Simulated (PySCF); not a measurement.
def2 core potentials replace the inner electrons of Sn.

Delta-SCF ions had no search for a lower state. Excitations are Tamm–Dancoff values on a coarser integration grid. The basis has no diffuse functions, so Rydberg states are missing or too high.

Cartesian coordinates (Å):
```xyz
27

C     -1.1405    -0.6570     2.6652
O     -1.5029     0.2525     1.6647
Sn    -0.7674     0.0936    -0.1716
O     -1.7401     1.5284    -1.1052
C     -2.6545     2.3771    -0.4598
O     -1.3070    -1.5954    -1.0465
C     -2.6249    -1.8068    -1.4740
C      1.3444     0.0806    -0.2441
C      1.9850    -0.8185    -1.1047
C      3.3780    -0.8567    -1.1535
C      4.1298    -0.0050    -0.3450
C      3.4925     0.8860     0.5180
C      2.1000     0.9296     0.5720
H     -0.0438    -0.7435     2.7993
H     -1.5602    -0.3110     3.6249
H     -1.5326    -1.6754     2.4804
H     -2.2387     3.3971    -0.3615
H     -3.5755     2.4497    -1.0652
H     -2.9371     2.0314     0.5499
H     -3.0624    -0.9218    -1.9719
H     -2.6325    -2.6370    -2.2002
H     -3.2954    -2.0889    -0.6400
H      1.3934    -1.4922    -1.7303
H      3.8784    -1.5577    -1.8260
H      5.2213    -0.0374    -0.3853
H      4.0826     1.5498     1.1547
H      1.6097     1.6287     1.2554
```
Charge 0, multiplicity 1.

**Question.** What S1 excitation (TDA), brightest of the four lowest singlets (TDA), total energy, hole reorganisation energy (four-point) and vertical ionisation energy (Delta-SCF) does PySCF with CAM-B3LYP-D3(BJ)/def2-SVP // PBE0-D3(BJ)/def2-SVP give?

**Answer.** 
```
Quantity                                            Value
-------------------------------------------  ------------
S1 excitation (TDA)                               5.54 eV
brightest of the four lowest singlets (TDA)       5.92 eV
total energy                                 -790.6418 Ha
hole reorganisation energy (four-point)          1.767 eV
vertical ionisation energy (Delta-SCF)            9.36 eV
```
